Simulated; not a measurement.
Neutral protactinium inside a hard spherical wall (all orbitals vanish at R), configuration held at [Rn] 5f2 6d1 7s2 and not refilled when levels cross. All-electron calculation, scalar-relativistic Kohn-Sham, PBEsol, spin-polarised, spherical densities, point nucleus; open shells are filled with parallel spins first (spin-orbit coupling, left out, can overturn this in heavy ions). Program: a radial shooting solver on a logarithmic mesh with Libxc functionals. Eigenvalues in eV for spin up, with the zero of energy where the potential of the charges vanishes at infinity; a dash marks a level that is unbound or too diffuse for the functional's potential to be trusted. A positive occupied level is held by the wall or, in an anion where self-interaction has pushed it up, behind a barrier. The pressure on the wall is -dE/dV.

R (bohr)	E (hartree)	kinetic (hartree)	e(6p)	e(7s)	e(5f)	e(6d)	e(7p, empty)	e(7d, empty)	pressure (GPa)
free	-27199.2448	31882.158	-22.866	-4.425	-2.811	-2.707	-1.245	-	0
20	-27199.2448	31882.158	-22.866	-4.425	-2.811	-2.707	-1.244	0.664	< 0.0001
6	-27199.1034	31882.926	-20.358	-1.527	-0.213	-0.236	4.200	14.578	9.28
4	-27197.9288	31888.007	-13.474	13.521	7.646	9.002	26.904	49.476	249
3	-27193.6384	31905.026	1.519	53.927	23.455	31.030	79.074	116.47	2360
2	-27163.0982	32009.654	80.337	249.18	82.547	139.61	304.99	375.13	46100
1.5	-27077.0991	32276.530	273.17	642.77	191.01	369.54	736.07	834.43	347000

Cost: 7 timed runs behind this took 0.35 to 0.41 s of wall time each (median 0.36 s), on one thread (processor not recorded).
